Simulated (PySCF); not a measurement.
F$_{3}$Y, triplet, at a GFN2-xTB geometry (such geometries of metal compounds can be far from the true shape) (the triplet is an excited state: the ground state of YF$_{3}$ is a closed-shell singlet) (core potentials on Y).

PySCF was given this input:
```python
from pyscf import gto, scf, dft

mol = gto.Mole()
mol.atom = '''
    Y     0.024183   -0.047643   -0.109677
    F    -1.646774   -0.921262    0.233098
    F    -0.025099    1.805950   -0.594001
    F     1.567079   -0.678238    0.836171
'''
mol.basis = 'def2-svp'
mol.ecp = {'Y': 'def2-svp'}
mol.charge = 0
mol.spin = 2
mol.verbose = 4
mol.build()

mf = dft.UKS(mol)
mf.xc = 'b3lyp'
mf.kernel()
```

**Question.** What is the computed Mulliken (on the basis functions themselves) charges in atom order (B3LYP/def2-SVP (PySCF))?

**Answer.** Y1 0.59, F2 -0.20, F3 -0.20, F4 -0.20

**Question.** What is the computed HOMO energy (B3LYP/def2-SVP)?

**Answer.** -3.85 eV

**Question.** Estimate the nuclear repulsion energy for this input, with the core potential's reduced charge on Y.

**Answer.** 121.2251 Eh

The nuclear repulsion depends only on the geometry and the core charges. The Mulliken charges and the HOMO energy belong to the state on which the SCF converged, which isn't shown to be the lowest triplet.

**Question.** Roughly what does it cost on one core?

**Answer.** very roughly 24 core-seconds.
